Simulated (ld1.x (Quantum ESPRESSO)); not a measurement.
# What the settings do to the ultrasoft potential of protactinium

Base potential:

| Item | Value |
| --- | --- |
| Element | protactinium (Pa) |
| Generator | ld1.x (Quantum ESPRESSO) 7.5 |
| Type | ultrasoft |
| Functional | PBE |
| Relativity | non-relativistic |
| Frozen core | [Xe] 4f14 5d10 |
| Valence charge | 13 |
| Reference configuration | 5f1.5 6s2 6p6 6d1.5 7s2 7p0 |
| Partial waves | 6s (bound): rcut 2.35, rcutus 3.30 bohr; 7s (bound): rcut 2.35, rcutus 3.30 bohr; 6p (bound): rcut 2.85, rcutus 3.35 bohr; 7p (bound, empty): rcut 2.85, rcutus 3.35 bohr; 6d (bound): rcut 3.20, rcutus 3.85 bohr; 6d channel at 0.25 Ry: rcut 3.20, rcutus 3.85 bohr; 5f (bound): rcut 1.85, rcutus 2.00 bohr; 5f channel at 0.55 Ry: rcut 1.85, rcutus 2.00 bohr |
| Local potential | all-electron potential smoothed inside 3.25 bohr (lloc = -1) |
| Core correction | none |
| Augmentation charge | PSQ, inside the norm-conserving radii |

All-electron outer shells of the reference configuration (PBE, non-relativistic, ld1.x):

| shell | level (eV) | outermost node (bohr) | outermost maximum (bohr) |
| --- | --- | --- | --- |
| 5p | -185.32 | 0.44 | 0.75 |
| 5d | -102.04 | 0.44 | 0.81 |
| 6s | -36.11 | 0.90 | 1.57 |
| 6p | -22.68 | 0.95 | 1.71 |
| 5f | -10.27 | 0.44 | 1.03 |
| 6d | -4.21 | 1.09 | 2.29 |
| 7s | -3.50 | 2.03 | 4.06 |
| 7p | -1.44 | 2.32 | 5.02 |

Cutoffs, loose and tight: the cutoffs (Ry, on a coarse ladder) from which the occupation-weighted sum of valence levels, in a spherical-Bessel basis at the reference potential, stays within 10 and 1 mRy of its value at 400 Ry. They do not see the model core or the augmentation charge, which bear on the density cutoff. Test errors are all-electron minus pseudo excitation energies from the reference, over the configurations 5f2 6s2 6p6 6d1 7s2 7p0; 5f2 6s2 6p6 6d1 7s1 7p0; 5f2 6s2 6p6 6d1 7s0 7p0; 5f2 6s2 6p6 6d1 7s1.5 7p0; 5f1 6s2 6p6 6d2 7s2 7p0; 5f1 6s2 6p6 6d2 7s1 7p0; 5f2 6s2 6p6 6d1 7s0 7p1. A dash means not determined; rows that change the core or the reference have their own tests.

Cutoffs are not given where the Bessel-basis levels miss the radial ones by over 6 mRy, ghosts where they miss by over 20 mRy; a channel whose overlap is not positive is not tested.

A file whose overlap is not positive is unfit for use, and its test errors describe a broken file.

```tsv
change	outcome	bound ghosts	largest test error (meV)
base	generated, overlap not positive	not determined (overlap not positive)	test run stopped at test 1 of 7 (negative rho)
wave 6d channel at 0.25 Ry: rcut 3.20, rcutus 3.85 bohr becomes 6d channel at 0.35 Ry: rcut 3.20, rcutus 3.85 bohr	generated, overlap not positive	not determined (overlap not positive)	test run stopped at test 1 of 7 (negative rho)
functional PBEsol	generated, overlap not positive	not determined (overlap not positive)	test run stopped at test 1 of 7 (negative rho)
reference 5f2 6s2 6p6 6d1 7s2 7p0	generated, overlap not positive	not determined (overlap not positive)	+4.8 over the solved tests; test run stopped at test 4 of 7 (negative rho), 1 before it not solved
all radii scaled by about 1.04 (s 3.44, p 3.48, d 4.00, f 2.08 bohr, rcut 2.44/2.96/3.34/1.92); local potential all-electron potential smoothed inside 3.38 bohr (lloc = -1)	generated, overlap not positive	not determined (overlap not positive)	test run stopped at test 1 of 7 (negative rho)
```

(1) What comes out with this change to the base: type TM; waves now 6s (bound): rc 3.30 bohr; 6p (bound): rc 3.35 bohr; 6d (bound): rc 3.85 bohr; 5f (bound): rc 2.00 bohr; local potential all-electron potential smoothed inside 2.45 bohr (lloc = -1)?

(2) What comes out with this change to the base: scalar-relativistic?

Results:

(1) outcome: failed: run_pseudo: Errors in PS-KS equation. Cause: the pseudo-atom solver did not find the valence states with the expected number of nodes, which is the usual sign of a ghost state.

(2) outcome: failed: compute_chi: n is too large. Cause: near the origin the numerical χ = (ε − T − V_loc)φ did not join its small-r series within 0.05 bohr.

Cost: 7 timed runs behind this (2 unconverged or failed) lasted 0.24 to 2.9 s of wall time each (median 1.5 s), on one thread (processor not recorded).
